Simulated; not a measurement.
Consider the redistribution: `CB[CH2][GaH2]` + `PS` → `[PH2][GaH2]` + `CBCS`.

Isolated molecules relaxed with PBE0-D4/def2-TZVP; ΔE leaves out vibrations. CBS: MP2 limit from def2 TZ/QZ plus the TZ coupled-cluster correction, frozen cores. This one scheme is used for every species. DFT in def2-TZVPP. B3LYP here is the variant with VWN-RPA as its local correlation; programs differ in this. For Ga outer-core shells are correlated without core-valence functions, which leaves a few kJ/mol of doubt a bond. Scalar relativity is left out up to krypton. Each species was taken in one conformer, which may not be the lowest. Close contacts that the SMILES don't draw, and that count in the energies: S···B 2.15 Å in `CBCS`.

```csv
level,ΔE (kcal/mol),difference from CCSD(T)/CBS
PBE-D4,-0.3,-3.4
r2SCAN-D4,1.0,-2.1
PBE0-D4,0.7,-2.4
B3LYP-D4,3.4,0.3
ωB97X-V,2.7,-0.4
ωB97M-V,2.7,-0.4
B2PLYP,3.1,0.0
PBE,-0.1,-3.2
r2SCAN,1.1,-2.0
PBE0,0.8,-2.3
B3LYP,3.7,0.6
HF/def2-TZVPP,7.9,4.8
MP2/def2-TZVPP,1.9,-1.2
SCS-MP2/def2-TZVPP,3.2,0.1
CCSD/def2-TZVPP,3.2,0.1
CCSD(T)/def2-TZVPP,2.1,-1.0
HF/def2-QZVPP,8.1,5.0
MP2/def2-QZVPP,2.6,-0.5
SCS-MP2/def2-QZVPP,3.9,0.8
HF/CBS(def2),8.1,5.0
MP2/CBS(def2),3.0,-0.1
CCSD/CBS(def2),4.3,1.2
CCSD(T)/CBS,3.1,0
```

Largest T1 diagnostic among the species: 0.014.

From PBE to PBE0 (25 % exact exchange), in def2-TZVPP and without D4, ΔE moves by +0.9 kcal/mol. In def2-TZVPP, CCSD(T) changes the Hartree–Fock value by −5.8 kcal/mol (the triples alone add −1.2 kcal/mol) and MP2 changes it by −6.0 kcal/mol.

CCSD(T)/CBS has its own doubt, a few kJ/mol and more with outer-core shells, so smaller differences from it don't rank the levels.

Wall-clock times of runs on species here (5 to 12 atoms): PBE-D4/def2-TZVPP single point (4 runs), 0.95 to 5.5 s each; wB97X-V/def2-TZVPP single point (4 runs), 3.1 to 14 s each; MP2/def2-QZVPP single point (3 runs), 15 to 42 s each; CCSD(T)/def2-TZVPP single point (4 runs), 4.2 s to 9.5 min each. They ran on 2 to 4 threads of Arm Neoverse N1 or Arm Neoverse V1. The hosts were shared, so the times are rough. The program was a development build.
